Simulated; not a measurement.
PBE exchange is replaced step by step with exact exchange (0 % is PBE, 25 % PBE0; no dispersion term), basis def2-SVP. System: W(CH)Me3 (C₄H₁₀W). Charge 0, multiplicity 1. Geometry: PBE-D4/def2-SVP.

Geometry of the singlet:

Cartesian coordinates in Å:
```
W -0.065 0.051 -0.067
C -1.143 0.893 -1.178
H -1.816 1.420 -1.873
C 1.153 1.618 0.660
H 1.883 1.214 1.402
H 0.554 2.420 1.144
H 1.717 2.096 -0.173
C 0.899 -1.339 -1.334
H 1.638 -1.935 -0.746
H 1.427 -0.839 -2.175
H 0.158 -2.034 -1.788
C -1.413 -0.778 1.334
H -2.158 -1.446 0.847
H -1.987 0.023 1.849
H -0.848 -1.364 2.099
```

In the def2 sets W takes a core potential; there is no spin–orbit coupling. The restricted singlet is unstable towards broken spin symmetry in Hartree–Fock (as tested in another run); at PBE-D4/def2-SVP, PBE with 10 % exact exchange/def2-SVP, PBE with 15 % exact exchange/def2-SVP, PBE0-D4/def2-SVP and others this wasn't settled.

```
exact exchange (%)  HOMO (eV)  LUMO (eV)  gap (eV)
                 0      -5.41      -1.99      3.42
                10      -5.87      -1.68      4.19
                15      -6.10      -1.52      4.58
                25      -6.57      -1.21      5.36
                40      -7.27      -0.72      6.55
```

Cost: 5 timed runs behind this (inputs of 15 atoms) took 1.4 to 2 s of wall time each (median 1.8 s), on 4 threads of Arm Neoverse V2. For example: PBE-D4/def2-SVP single point, 1.4 s; PBE0-D4/def2-SVP single point, 1.7 s. Each time covers all that its run computed. The hosts were shared with other jobs. The program was a development build.
